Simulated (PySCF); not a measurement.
Isomers C₈H₇OP:

A. `InChI=1S/C8H7OP/c9-10-6-5-7-3-1-2-4-8(7)10/h1-6,10H`
B. `CC1=PC2=CC=CC=C2O1`
C. `O=C=PCc1ccccc1`
D. `InChI=1S/C8H7OP/c1-2-10(9)8-6-4-3-5-7-8/h1,3-7,10H`

Spectrum 1. $^{13}$C{$^{1}$H} NMR (computed): δ 221.7 (C), 146.9 (C), 134.7 (CH), 132.6 (CH), 131.9 (CH), 23.8 (CH2).

Spectrum 2. $^{13}$C{$^{1}$H} NMR (computed): δ 138.1 (CH), 137.1 (C), 136.1 (CH), 133.9 (CH), 96.9 (CH), 86.2 (C).

Spectrum 3. $^{13}$C{$^{1}$H} NMR (computed): δ 211.9 (C), 163.4 (C), 148.2 (C), 134.5 (CH), 130.4 (CH), 127.7 (CH), 118.5 (CH), 22.0 (CH3).

Spectrum 4. $^{13}$C{$^{1}$H} NMR (computed): δ 151.6 (CH), 147.1 (C), 139.8 (C), 137.8 (CH), 136.5 (CH), 135.5 (CH), 134.7 (CH), 130.2 (CH).

PySCF calculation with GIAO PBE0/pcSseg-1 shieldings and geometry: GFN2-xTB; one computed conformer, relativity neglected, gas phase, equivalent nuclei averaged.

Referencing at the same level of theory: $^{13}$C against TMS. Splittings of carbon signals by F and P are missing where no couplings were computed. Shifts are as computed. Against solution values, carbons near 30 ppm lie about +3 ppm off and those near 130 ppm about +5 ppm. Of 1211 compounds with measured shifts, 218 miss one by over three times the rms of a fit or turn the order of signals round; such compounds aren't used in these exercises.

Question: Which spectrum belongs to which compound?

Answer: 1–C, 2–D, 3–B, 4–A.

- Spectrum 1 (C): 6 $^{13}$C signals; δC 134.7 is an aromatic CH; δC 132.6 is an aromatic CH.
- Spectrum 2 (D): 6 $^{13}$C signals; δC 138.1 is an aromatic CH; δC 136.1 is an aromatic CH.
- Spectrum 3 (B): 8 $^{13}$C signals; δC 134.5 is an aromatic CH; δC 130.4 is an aromatic CH.
- Spectrum 4 (A): 8 $^{13}$C signals; δC 151.6 is an alkene CH; δC 137.8 is an aromatic CH.

Run times: 4 timed runs behind this (PBE0/pcSseg-1 NMR shielding; inputs of 17 atoms) took 36 to 98 s of wall time each, on one thread of various Arm Neoverse and Intel Xeon processors. The hosts were shared, so the times are rough.
